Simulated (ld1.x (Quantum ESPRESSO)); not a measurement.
Pseudopotential generation for hydrogen (H): TM, Wu–Cohen, fully relativistic.

The input file (ld1.x (Quantum ESPRESSO) 7.5):

```
&input
   title='H', zed=1., rel=2, dft='WC', iswitch=3,
   config='1s0.5 2p-2', rel_dist='average',
   nld=3, rlderiv=1.50, eminld=-3.0, emaxld=5.0, deld=0.02
 /
 &inputp
   pseudotype=2, tm=.true., lloc=-2, rcloc=1.30,
   nlcc=.false.,
   file_pseudopw='H.UPF', file_wfcaegen='ae.wfc', file_wfcncgen='nc.wfc', file_beta='beta', file_chi='chi'
 /
2
1S  1  0   0.50   0.00  1.35  1.35  0.0
2P  2  1  -2.00  -0.15  1.30  1.30  0.0
 &test
   configts(1)='1s0.5'
 /
```

Command:

```bash
ld1.x < H.in > H.out
```

The program printed (shortened: banner, matrices, multipoles, cross overlaps and the repeated all-electron block are left out):

```
Program LD1 v.7.5
     --------------------------- All-electron run ----------------------------

     H
     dirac relativistic calculation

     atomic number is  1.00
     dft =WC   lsd =0 sic =0 latt =0  beta=0.20 tr2=1.0E-14
     Exchange-correlation= WC
                           (   1   4  11   4   0   0   0)
     mesh = 929 r(mesh) =  99.48432 a.u. xmin = -7.00 dx = 0.01250
     1 Ry =  13.60569312 eV, c = 137.03599908

     n l j   nl                  e(Ry)          e(Ha)          e(eV)
     Spin orbit split results
     1 0 0.5 1S 1( 0.50)        -0.9178        -0.4589       -12.4874
     Averaged results
     1 0     1S 1( 0.50)        -0.9178        -0.4589       -12.4874

     final scf error:  9.5E-15 reached in  23 iterations

     Etot =      -0.560248 Ry,      -0.280124 Ha,      -7.622558 eV

     Ekin =       0.551504 Ry,       0.275752 Ha,       7.503599 eV
     Encl =      -1.050192 Ry,      -0.525096 Ha,     -14.288596 eV
     Eh   =       0.164323 Ry,       0.082162 Ha,       2.235735 eV
     Exc  =      -0.225883 Ry,      -0.112942 Ha,      -3.073297 eV

     normalization and overlap integrals

     s(1S/1S) =  1.000000  <r> =   1.4276  <r2> =    2.7242  r(max) =   0.9512

     ------------------------ End of All-electron run ------------------------

     --------------------- Generating NC pseudopotential ---------------------

      Generating local potential from pseudized AE potential:
      Matching radius rcloc =   1.3000
      Enforcing V''(0)=0 (lloc=-2)

      Local pseudo, rcloc= 1.284 Estimated cut-off energy=    16.42 Ry

     Fully relativistic calculation: |psi|^2

     Wfc 1S LC norm =  0.99998532 SC norm =  0.00001014 missing  0.00000455

      Wfc   1S  rcut= 1.350  Using Troullier-Martins method

      Wfc   2P  rcut= 1.284  Using Troullier-Martins method

      Wfc   2P  rcut= 1.284  Using Troullier-Martins method

     ------------------- End of pseudopotential generation -------------------

     Computing logarithmic derivative in   1.50121
     Computing logarithmic derivative in   1.50121
     Computing the partial wave expansion
     R is outside the sphere for l=    0 j= 0.50
     R is outside the sphere for l=    1 j= 0.50
     R is outside the sphere for l=    1 j= 1.50

     ---------------------- Testing the pseudopotential ----------------------

     H
     dirac relativistic calculation

     atomic number is  1.00   valence charge is  1.00
     dft =WC   lsd =0 sic =0 latt =0  beta=0.20 tr2=1.0E-14
     mesh = 929 r(mesh) =  99.48432 xmin = -7.00 dx = 0.01250

     n l  j  nl             e AE (Ry)       e PS (Ry)    De AE-PS (Ry)
     1 0 0.5 1S   1( 0.50)       -0.91781       -0.91781        0.00000

     eps = 2.4E-17  iter =  4

     Etot =      -0.560248 Ry,      -0.280124 Ha,      -7.622558 eV
     Etotps =    -0.559984 Ry,      -0.279992 Ha,      -7.618969 eV

     Ekin =       0.530444 Ry,       0.265222 Ha,       7.217056 eV
     Encl =      -0.781888 Ry,      -0.390944 Ha,     -10.638133 eV
     Ehrt =       0.163675 Ry,       0.081837 Ha,       2.226907 eV
     Ecxc =      -0.224712 Ry,      -0.112356 Ha,      -3.057363 eV
     Epseu=      -0.247502 Ry,      -0.123751 Ha,      -3.367436 eV

     ---------------------- End of pseudopotential test ----------------------
```

Generation and configuration tests took about 0.33 s on one core of a shared server CPU.

Transferability test of the new file with ld1.x, input:

```
&input
   title='H', zed=1., rel=2, dft='WC', iswitch=2,
   config='1s0.5 2p-2', rel_dist='average'
 /
 &test
   file_pseudo='H.UPF', nconf=2,
   configts(1)='1s0.5',
   configts(2)='1s1'
 /
```

```bash
ld1.x < H.test.in > H.test.out
```

Pseudopotential blocks of its output, shortened (energy terms left out):

```
     ---------------------- Testing the pseudopotential ----------------------

     n l  j  nl             e AE (Ry)       e PS (Ry)    De AE-PS (Ry)
     1 0 0.5 1S   1( 0.50)       -0.91781       -0.91781        0.00000

     eps = 3.6E-17  iter =  4

     Etot =      -0.560248 Ry,      -0.280124 Ha,      -7.622559 eV
     Etotps =    -0.559984 Ry,      -0.279992 Ha,      -7.618969 eV

     ---------------------- End of pseudopotential test ----------------------

          ---------------------- Testing the pseudopotential ----------------------

     n l  j  nl             e AE (Ry)       e PS (Ry)    De AE-PS (Ry)
     1 0 0.5 1S   1( 1.00)       -0.46798       -0.46841        0.00042

     eps = 6.7E-15  iter = 10

     Etot =      -0.904430 Ry,      -0.452215 Ha,     -12.305393 eV
     Etotps =    -0.904333 Ry,      -0.452166 Ha,     -12.304071 eV
     dEtot_ae =      -0.344182 Ry
     dEtot_ps =      -0.344349 Ry,   Delta E=       0.000167 Ry

     ---------------------- End of pseudopotential test ----------------------
```
